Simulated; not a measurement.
Program: an electronic-structure code.

Input:

```yaml
crystal:
  periodic: [false, false, false]
  atoms:
    - { symbol: Sn, position_ang: [-1.174438, -1.378908, -0.322772] }
    - { symbol: F, position_ang: [0.605629, -0.611721, -0.146786] }
    - { symbol: H, position_ang: [-0.906396, -2.881961, -1.063732] }
    - { symbol: H, position_ang: [-1.751496, -1.487746, 1.269589] }
    - { symbol: H, position_ang: [-2.029222, -0.279203, -1.291743] }
    - { symbol: H, position_ang: [1.466006, 1.281242, -0.013773] }
    - { symbol: Se, position_ang: [1.804799, 2.703891, 0.060132] }
    - { symbol: H, position_ang: [1.985119, 2.654407, 1.509187] }
basis:
  gaussian: { orbitals: def2-SVP }
hamiltonian:
  xc: { name: BHLYP }
neb:
  order_check: false
  images: 5
  f_tol: 0.05
  max_iterations: 8
  final_atoms:
    - { symbol: Sn, position_ang: [-1.00088077, -0.33395867, -0.34557473] }
    - { symbol: F, position_ang: [2.03307297, -1.12383459, 0.66090063] }
    - { symbol: H, position_ang: [-0.43885528, -1.50240436, -1.43815804] }
    - { symbol: H, position_ang: [-1.05883351, -0.86805441, 1.26358662] }
    - { symbol: H, position_ang: [-2.51483533, 0.28217274, -0.83269254] }
    - { symbol: H, position_ang: [1.9885459, -0.2316638, 0.41892737] }
    - { symbol: Se, position_ang: [0.71328935, 1.58864725, -0.4934573] }
    - { symbol: H, position_ang: [0.27849767, 2.18909684, 0.76656999] }
  initial_path: idpp
  relax_end_points: true
```

Run as:

```bash
$ dft run input.yaml --threads 2 --pin off --max-ram 3072MiB --backend cpu --events-out ev --progress --plain --runs-dir out
```

Question: What does the program answer?

Answer: The input was rejected before any iteration.

```
Error: invalid value for `basis.gaussian`: such a run doesn't read neb.relax_end_points; remove what it names
```

The BHLYP/def2-SVP path search behind this (8 atoms in its input) lasted 0.03 s of wall time on 2 threads of Arm Neoverse N1. The host was shared, so the time is rough. The program was a development build.
